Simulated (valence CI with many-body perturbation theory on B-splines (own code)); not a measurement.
## Cn⁸⁰⁺: electric-dipole lines

Method: relativistic CI+MBPT: four valence electrons over a frozen Dirac-Fock core [Ar] 3d10, radial functions for each j: 11 s, 11 p, 10 d, 8 f, 5 g, 2 h, with the one-electron correlation potential Σ1 (screened to all orders), the two-electron term Σ2, the three-electron term Σ3, Breit, model QED; selected single and double excitations, second order for the rest, scaled by the run's own slope (own B-spline code, finite nucleus).

No measured spectrum was set against this ion. As an estimate, large intervals hold to a few tenths of a per cent, small ones and those within an open d or f shell to about a per cent. Among the levels kept, up to 630 cm⁻¹ of a level comes from second order outside the variational space, and about a tenth of that is noise between levels of different J, which matters for small intervals. The start configuration was taken from a lighter ion of the sequence.

Lines 151 to 200 of 562 in falling wavelength, among levels below 25026 × 10³ cm⁻¹, chosen from the strongest by gf and those to the six lowest levels. Wavelengths and rates use the calculated energies. Electric multipoles are in the length gauge, E1 and E2 with the static RPA response of the core. Weak lines are less certain than strong ones. Lines between different terms over intervals too small for the method are left out, as are lines whose strength nearly cancels. The highest levels of a list are the least certain.

Levels are named by their leading jj configuration (3d3/2^4 stands for four electrons in 3d with j = 3/2), which in mixed levels can hold well under half, so a name can repeat and another be missing. Letters in brackets count levels of one name in rising energy.

| λ vac (nm) | Upper | Lower | A (s⁻¹) | log gf | Branch % |
| --- | --- | --- | --- | --- | --- |
| 2.710 | (4s 4p1/2 4d3/2 4d5/2) J=4 [a] | (4s 4p1/2 4p3/2 4d3/2) J=4 | 1.81e+11 | -0.75 | 7.7 |
| 2.703 | (4s 4p1/2 4d3/2 4d5/2) J=4 [b] | (4s 4p1/2 4p3/2 4d3/2) J=3 [b] | 2.97e+11 | -0.53 | 6.0 |
| 2.701 | (4s 4p1/2 4p3/2 4d5/2) J=2 [b] | (4s 4p1/2 4p3/2^2) J=2 [b] | 8.00e+11 | -0.36 | 10.1 |
| 2.696 | (4s 4p1/2 4p3/2 4d5/2) J=2 [b] | (4s 4p1/2 4p3/2^2) J=1 [a] | 2.32e+11 | -0.90 | 2.9 |
| 2.681 | (4s 4p1/2 4d5/2^2) J=3 [b] | (4s 4p1/2 4p3/2 4d5/2) J=2 [d] | 3.33e+12 | 0.40 | 41.6 |
| 2.681 | (4s 4p1/2 4d5/2^2) J=4 [b] | (4s 4p1/2 4p3/2 4d5/2) J=3 [d] | 3.14e+12 | 0.48 | 57.9 |
| 2.680 | (4s 4p1/2 4d5/2^2) J=1 [a] | (4s 4p1/2 4p3/2 4d5/2) J=2 [d] | 6.47e+11 | -0.68 | 11.5 |
| 2.677 | (4s 4p1/2 4d3/2 4d5/2) J=2 [d] | (4s 4p1/2 4p3/2 4d3/2) J=2 [d] | 5.70e+11 | -0.51 | 1.7 |
| 2.675 | (4s 4p1/2 4d3/2 4d5/2) J=3 [b] | (4s 4p1/2 4p3/2 4d3/2) J=3 [b] | 1.89e+11 | -0.85 | 3.1 |
| 2.675 | (4s 4p1/2 4d5/2^2) J=5 | (4s 4p1/2 4p3/2 4d5/2) J=4 [c] | 1.85e+12 | 0.34 | 42.2 |
| 2.672 | (4s 4p1/2 4d5/2^2) J=2 [b] | (4s 4p1/2 4p3/2 4d5/2) J=3 [d] | 5.67e+11 | -0.52 | 8.4 |
| 2.664 | (4s 4p1/2 4d5/2^2) J=3 [b] | (4s 4p1/2 4p3/2 4d5/2) J=3 [d] | 4.09e+11 | -0.52 | 5.1 |
| 2.662 | (4s^2 4p3/2 4f5/2) J=3 [a] | (4s^2 4p3/2 4d3/2) J=3 | 6.15e+11 | -0.34 | 2.7 |
| 2.662 | (4s 4p1/2 4d5/2^2) J=2 [b] | (4s 4p1/2 4p3/2 4d5/2) J=2 [c] | 9.17e+11 | -0.31 | 13.6 |
| 2.662 | (4s 4p1/2 4d5/2^2) J=4 [a] | (4s 4p1/2 4p3/2 4d5/2) J=3 [b] | 7.72e+11 | -0.13 | 14.3 |
| 2.657 | (4s 4p1/2 4p3/2 4d5/2) J=1 [b] | (4s 4p1/2 4p3/2^2) J=1 [b] | 4.40e+11 | -0.85 | 3.2 |
| 2.654 | (4s 4p1/2 4d5/2^2) J=3 [b] | (4s 4p1/2 4p3/2 4d5/2) J=2 [c] | 1.87e+11 | -0.86 | 2.3 |
| 2.654 | (4s^2 4d5/2^2) J=2 | (4s^2 4p3/2 4d5/2) J=1 | 1.48e+12 | -0.11 | 29.6 |
| 2.651 | (4s 4p1/2 4d3/2 4d5/2) J=1 [b] | (4s 4p1/2 4p3/2 4d3/2) J=1 [c] | 3.50e+11 | -0.96 | 8.6 |
| 2.649 | (4s 4p1/2 4d5/2^2) J=2 [b] | (4s 4p1/2 4p3/2 4d5/2) J=1 [c] | 5.37e+11 | -0.55 | 8.0 |
| 2.648 | (4s 4p1/2 4d3/2 4d5/2) J=3 [b] | (4s 4p1/2 4p3/2 4d3/2) J=2 [b] | 4.63e+11 | -0.47 | 7.5 |
| 2.643 | (4s 4p1/2 4d5/2^2) J=1 [a] | (4s 4p1/2 4p3/2 4d5/2) J=0 | 8.09e+11 | -0.59 | 14.4 |
| 2.642 | (4s 4p1/2 4d3/2 4d5/2) J=5 | (4s 4p1/2 4p3/2 4d3/2) J=4 | 2.38e+11 | -0.56 | 60.8 |
| 2.641 | (4s^2 4d5/2^2) J=4 | (4s^2 4p3/2 4d5/2) J=3 | 4.02e+12 | 0.58 | 77.4 |
| 2.641 | (4s 4p1/2 4d5/2^2) J=1 [a] | (4s 4p1/2 4p3/2 4d5/2) J=1 [c] | 1.34e+12 | -0.38 | 23.8 |
| 2.638 | (4p1/2^2 4p3/2 4d5/2) J=2 | (4p1/2^2 4p3/2^2) J=2 | 1.26e+12 | -0.18 | 7.6 |
| 2.635 | (4s 4p1/2 4d3/2 4d5/2) J=3 [a] | (4s 4p1/2 4p3/2 4d3/2) J=3 [a] | 5.88e+11 | -0.37 | 14.5 |
| 2.632 | (4s 4p1/2 4p3/2 4d5/2) J=1 [a] | (4s 4p1/2 4p3/2^2) J=0 | 7.83e+11 | -0.61 | 26.4 |
| 2.630 | (4s 4p1/2^2 4d5/2) J=2 | (4s 4p1/2^2 4p3/2) J=1 | 1.82e+12 | -0.03 | 79.5 |
| 2.628 | (4s 4p1/2 4d3/2 4d5/2) J=1 [b] | (4s 4p1/2 4p3/2 4d3/2) J=1 [b] | 1.03e+12 | -0.49 | 25.4 |
| 2.627 | (4s 4p1/2 4d5/2^2) J=2 [a] | (4s 4p1/2 4p3/2 4d5/2) J=1 [a] | 7.38e+11 | -0.42 | 15.4 |
| 2.625 | (4s 4p1/2 4d5/2^2) J=3 [a] | (4s 4p1/2 4p3/2 4d5/2) J=4 [c] | 3.34e+11 | -0.62 | 6.8 |
| 2.625 | (4s 4p1/2 4p3/2 4f5/2) J=3 [b] | (4s 4p1/2 4p3/2 4d3/2) J=3 [b] | 3.99e+11 | -0.54 | 2.4 |
| 2.621 | (4s 4p1/2 4p3/2 4f5/2) J=2 [b] | (4s 4p1/2 4p3/2 4d3/2) J=2 [c] | 6.29e+11 | -0.49 | 3.6 |
| 2.620 | (4s 4p1/2 4d3/2 4d5/2) J=4 [a] | (4s 4p1/2 4p3/2 4d3/2) J=3 [a] | 3.30e+11 | -0.51 | 14.0 |
| 2.620 | (4s 4p1/2 4d5/2^2) J=4 [a] | (4s 4p1/2 4p3/2 4d5/2) J=3 [a] | 2.41e+12 | 0.35 | 44.8 |
| 2.618 | (4s^2 4p3/2 4d5/2) J=2 | (4s^2 4p3/2^2) J=2 | 1.55e+12 | -0.10 | 94.3 |
| 2.617 | (4s^2 4d5/2^2) J=2 | (4s^2 4p3/2 4d5/2) J=3 | 5.81e+11 | -0.53 | 11.7 |
| 2.616 | (4s 4p1/2 4d3/2 4d5/2) J=1 [c] | (4s 4p1/2 4p3/2 4d3/2) J=1 [d] | 1.33e+12 | -0.39 | 2.9 |
| 2.614 | (4s^2 4p1/2 4f5/2) J=2 | (4s^2 4p1/2 4d3/2) J=1 | 1.20e+12 | -0.21 | 77.0 |
| 2.614 | (4s 4p1/2 4d5/2^2) J=5 | (4s 4p1/2 4p3/2 4d5/2) J=4 [b] | 1.45e+12 | 0.21 | 33.0 |
| 2.611 | (4s 4p1/2 4d5/2^2) J=0 | (4s 4p1/2 4p3/2 4d5/2) J=1 [b] | 2.55e+12 | -0.58 | 55.1 |
| 2.610 | (4s 4p1/2 4d3/2 4d5/2) J=0 | (4s 4p1/2 4p3/2 4d3/2) J=1 [b] | 1.27e+12 | -0.89 | 36.6 |
| 2.610 | (4s 4p1/2 4d3/2 4d5/2) J=2 [b] | (4s 4p1/2 4p3/2 4d3/2) J=2 [b] | 1.25e+12 | -0.20 | 29.5 |
| 2.607 | (4s 4p1/2 4d3/2 4d5/2) J=3 [a] | (4s 4p1/2 4p3/2 4d3/2) J=2 [a] | 4.54e+11 | -0.49 | 11.2 |
| 2.606 | (4s 4p1/2 4d3/2 4d5/2) J=4 [b] | (4s 4p1/2 4p3/2 4d3/2) J=4 | 3.42e+11 | -0.50 | 6.9 |
| 2.601 | (4s^2 4p1/2 4d5/2) J=2 | (4s^2 4p1/2 4p3/2) J=2 | 2.92e+11 | -0.83 | 11.6 |
| 2.601 | (4s 4p1/2 4d5/2^2) J=1 [b] | (4s 4p1/2 4p3/2 4d5/2) J=2 [c] | 2.31e+12 | -0.15 | 45.2 |
| 2.599 | (4s 4p1/2 4p3/2 4f5/2) J=1 [c] | (4s 4p1/2 4p3/2 4d3/2) J=0 [b] | 1.47e+12 | -0.35 | 4.8 |
| 2.599 | (4s 4p1/2 4p3/2 4f5/2) J=2 [d] | (4s 4p1/2 4p3/2 4d3/2) J=1 [d] | 2.13e+12 | 0.03 | 6.1 |

(1) How does gf follow from A for the line at 2.677 nm?

Results:

(1) gf = 1.4992 × (2J+1)_upper × A / σ², with σ = 3735582 cm⁻¹ and 2J+1 = 5: gf = 0.306.

Run time: the calculation behind this took 2.4 min on one thread of Arm Neoverse V2. The host was shared with other jobs.
